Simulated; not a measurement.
Reactions of `B[SiH](F)I`.

Calculated with an electronic-structure code (gas phase, PBE0-D4/def2-TZVP geometries, no zero-point term in ΔE). CBS: MP2 limit from def2 TZ/QZ plus the TZ coupled-cluster correction, frozen cores. This one scheme is used for every species. def2 core potentials past Kr. For Br, Ga, I, Se outer-core shells are correlated without core-valence functions, which leaves a few kJ/mol of doubt a bond. Scalar relativity is left out up to krypton. Each species was taken in one conformer, which may not be the lowest. Close contacts that the SMILES don't draw, and that count in the energies: I···B 2.62 Å in `B[SiH](F)I`; Se···B 2.27 Å in `BC(N)=[Se]`; O···B 1.65 Å in `BC(O)OC`; Br···B 2.66 Å in `B[SiH](F)Br`.

Question: Order these by ΔE at CCSD(T)/CBS, lowest first. (Estimate.)
A. `B[SiH](F)I` + `CS[SiH2]O` → `BO[SiH2]SC` + `F[SiH2]I`
B. `B[SiH](F)I` + `O=C[SeH]` → `B[Se]C=O` + `F[SiH2]I`
C. `B[SiH](F)I` + `C[SiH](Cl)Br` → `B[SiH](F)Br` + `C[SiH](Cl)I`
D. `B[SiH](F)I` + `C[CH2][Ga]([OH])[F]` → `CC[SiH](F)I` + `[BH2][Ga]([OH])[F]`
E. `B[SiH](F)I` + H₂ → `B[SiH2]F` + HI
F. `B[SiH](F)I` + `COC(O)S` → `F[SiH](S)I` + `BC(O)OC`
G. `B[SiH](F)I` + `O[SiH](F)[SiH3]` → `B[Si](O)(F)[SiH3]` + `F[SiH2]I`
H. `B[SiH](F)I` + `NC(Cl)=[Se]` → `BC(N)=[Se]` + `F[SiH](Cl)I`

Answer: H (-223.6 kJ/mol), A (-143.6 kJ/mol), F (-118.5 kJ/mol), B (-105.1 kJ/mol), D (-27.9 kJ/mol), C (+11.8 kJ/mol), G (+20.4 kJ/mol), E (+85.5 kJ/mol).

Largest T1 diagnostic: 0.018, for `BC(N)=[Se]`.

Wall times of runs on species here (2 to 12 atoms): PBE0-D4/def2-TZVP relaxation (23 runs), 0.15 s to 7.6 min each on 2 to 4 threads, plus one NVIDIA H100 GPU for one of the runs; PBE0-D4/def2-TZVP vibrational analysis (19 runs), 0.15 s to 5 min each on 2 to 4 threads. They ran on various AMD EPYC, Arm Neoverse and Intel Xeon processors (where recorded). Some hosts and some GPUs were shared with other jobs. The program was a development build.
